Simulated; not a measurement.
Results of a calculation; reference values are marked as such.
Kinetic energies: the exact non-interacting value of the Kohn-Sham orbitals and orbital-free approximations, in hartree. Species: At78+ [He] 2s2 2p3; C4+ [He]; Tc+ [Kr] 4d5 5s1; Rf4+ [Rn] 5f14; P [Ne] 3s2 3p3. Level of theory: non-relativistic Kohn-Sham, exchange-only LDA, spin-polarised, spherical densities, point nucleus (a radial shooting solver on a logarithmic mesh with Libxc functionals). Every spin shell is full or empty, so the densities are truly spherical. Functionals are evaluated on that one density, not self-consistently.

| functional | At78+ | C4+ | Tc+ | Rf4+ | P |
|---|---|---|---|---|---|
| exact | 11365.5 | 31.8661 | 4198.17 | 34316.3 | 338.889 |
| Thomas-Fermi | 10469 | 29.004 | 3965.8 | 32865 | 313.84 |
| TF + vW | 18058 | 60.870 | 5799.1 | 43978 | 523.31 |
| TF + vW/9 | 11312 | 32.544 | 4169.5 | 34100 | 337.11 |
| TF + vW/5 | 11987 | 35.377 | 4332.5 | 35087 | 355.73 |
| Perdew 92 | 11314 | 32.551 | 4169.9 | 34102 | 337.16 |
| Thakkar | 11338 | 32.472 | 4176.6 | 34027 | 338.79 |
| Pearson | 11079 | 30.954 | 4157.8 | 34057 | 333.42 |
| LKT | 15422 | 51.539 | 5051.7 | 39265 | 444.86 |
| PG1 | 14760 | 49.175 | 4870.5 | 38164 | 424.83 |
| Ernzerhof | 11453 | 33.742 | 4182.4 | 34162 | 339.29 |

Time and hardware: 5 timed runs behind this needed 0.1 to 0.47 s of wall time each (median 0.18 s), on one thread (processor not recorded).
